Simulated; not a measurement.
A set of 12 reactions (ligand exchange), with CCSD(T)/CBS values in kJ/mol:

```csv
reaction,ΔE
`CO[SiH2][BH][AlH2]` + H–F → `F[BH][AlH2]` + `CO[SiH3]`,-133.9
`NBC1C=C1` + CH₃NH₂ → `CNBN` + `C1=CC1`,-86.7
`OB(F)O[SiH3]` + `CNC` → `CN(C)B(O)F` + `O[SiH3]`,27.0
`[CH3][Al]([Cl])[SiH](O)F` + `NBS` → `O[SiH](F)NBS` + `[CH3][AlH][Cl]`,-86.5
`O[Si](O)(F)[SiH3]` + `N[SiH](N)Cl` → `N[SiH](Cl)N[SiH3]` + `O[SiH](O)F`,-65.5
`[AlH2][CH2][SiH3]` + `NB(O)O` → `NB(O)O[SiH3]` + `[CH3][AlH2]`,-79.5
`[CH3][Zn][O][Si](C)(C)C` + `CNC` → `[CH3][Zn][N](C)C` + `C[Si](C)(C)O`,66.1
`C=C=C[SiH](C)F` + H₂Se → `C[SiH](F)[SeH]` + `C=C=C`,-47.6
`BB(F)OC` + `CCCO` → `BOCCC` + `COBF`,-182.7
`N[SiH2]CS[SiH3]` + `OCO` → `N[SiH2]OCO` + `CS[SiH3]`,-101.1
`N[B](N)[AlH2]` + HCl → `NB(N)Cl` + `[AlH3]`,-116.4
`B[NH][AlH][Cl]` + `N=C=N` → `BN=C=N` + `[NH2][AlH][Cl]`,7.2
```

Isolated molecules relaxed with PBE0-D4/def2-TZVP; ΔE leaves out vibrations. CCSD(T)/CBS is the MP2 limit (def2-TZVPP, def2-QZVPP) plus CCSD(T) − MP2 in def2-TZVPP, frozen cores. This one scheme is used for every species. Functionals use def2-TZVPP. B3LYP here is the variant with VWN-RPA as its local correlation; programs differ in this. For Se outer-core shells are correlated without core-valence functions, which leaves a few kJ/mol of doubt a bond. Scalar relativity is left out up to krypton. One conformer a species, not always the lowest. Close contacts that the SMILES don't draw, and that count in the energies: H···Al 1.99 Å in `B[NH][AlH][Cl]`.

Task: Give the mean, mean absolute and largest difference (level minus CCSD(T)/CBS, kJ/mol) for: r2SCAN-D4, B3LYP-D4, ωB97X-V, ωB97M-V, B2PLYP, r2SCAN, B3LYP, HF/def2-TZVPP, MP2/def2-TZVPP, CCSD/def2-TZVPP, CCSD(T)/def2-TZVPP, SCS-MP2/def2-QZVPP, MP2/CBS(def2), CCSD/CBS(def2). (Estimate.)

Result: The calculation gave: 
```
             level  mean  mean absolute  largest
         r2SCAN-D4  -0.1            2.8      9.0
          B3LYP-D4  -2.1            4.9    -13.6
           ωB97X-V  -0.4            3.3     -9.5
           ωB97M-V  -2.3            3.0    -11.0
            B2PLYP  -4.0            5.3    -16.6
            r2SCAN  -0.4            3.2      9.7
             B3LYP  -3.3            7.2    -19.2
     HF/def2-TZVPP  -9.9           16.2    -33.0
    MP2/def2-TZVPP  -4.1            4.7     -9.9
   CCSD/def2-TZVPP  -1.4            2.9     -7.3
CCSD(T)/def2-TZVPP  -0.4            1.6     -4.6
SCS-MP2/def2-QZVPP  -4.6            5.5    -12.5
     MP2/CBS(def2)  -3.7            3.8     -8.9
    CCSD/CBS(def2)  -1.0            2.1     -3.5
```

The largest T1 diagnostic in the set is 0.017, for `N=C=N` (customary mark 0.02).

CCSD(T)/CBS is a level of theory with its own doubt, and the functionals carry their triple-zeta basis error, so these figures describe this set and don't rank the functionals.

Wall times of runs on species here (2 to 19 atoms): PBE0-D4/def2-TZVPP single point (47 runs), 0.15 to 15 s each on 2 to 4 threads, plus one NVIDIA H100 GPU for 3 of the runs; B97M-V/def2-TZVPP single point (39 runs), 0.45 to 20 s each on 2 to 4 threads, plus one NVIDIA H100 GPU for 2 of the runs; PBE0-D4/def2-TZVP relaxation (47 runs), 0.65 s to 2.3 min each on 2 to 4 threads, plus one NVIDIA H100 GPU for 5 of the runs; PBE0-D4/def2-TZVP vibrational analysis (38 runs), 1.2 s to 4.2 min each on 2 to 4 threads, plus one NVIDIA H100 GPU for 3 of the runs. They ran on various AMD EPYC, Arm Neoverse and Intel Xeon processors (where recorded). Some hosts and some GPUs were shared, and the program was a development build.
